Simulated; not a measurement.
Values are calculated unless marked as measured or tabulated.
Species: Ga3+. Configuration: [Ar] 3d10.

Level of theory: scalar-relativistic Kohn-Sham, PBE, spin-unpolarised, spherical densities, finite nucleus; Fermi nuclear charge, rms radius 3.9973 fm (a radial shooting solver on a logarithmic mesh with Libxc functionals).

Energy parts (Ry):
| part | energy |
|---|---|
| total | -3883.58505 |
| kinetic | 3949.68183 |
| electron-nucleus | -9289.95190 |
| Hartree | 1606.12759 |
| exchange-correlation | -149.44256 |

Orbitals (lengths in bohr, moments of r in powers of bohr):
1s: occ. 2; eigenvalue (Ry) -754.3892; <1/r> 31.30
2s: occ. 2; eigenvalue (Ry) -95.23517; <1/r> 6.846
2p: occ. 6; eigenvalue (Ry) -83.22453; <1/r> 6.715
3s: occ. 2; eigenvalue (Ry) -13.35937; <1/r> 2.183
3p: occ. 6; eigenvalue (Ry) -9.73805; <1/r> 2.030
3d: occ. 10; eigenvalue (Ry) -3.85757; <1/r> 1.671
4s: occ. 0; eigenvalue (Ry) -2.68818; <1/r> 0.6690
4p: occ. 0; eigenvalue (Ry) -1.99926; <1/r> 0.5678

The highest occupied level is 3d at -52.485 eV. The electron density at the nucleus is 2.853e+04 e/bohr^3 (large components only).

The calculation behind this took 0.08 s (wall time) on one thread (processor not recorded).
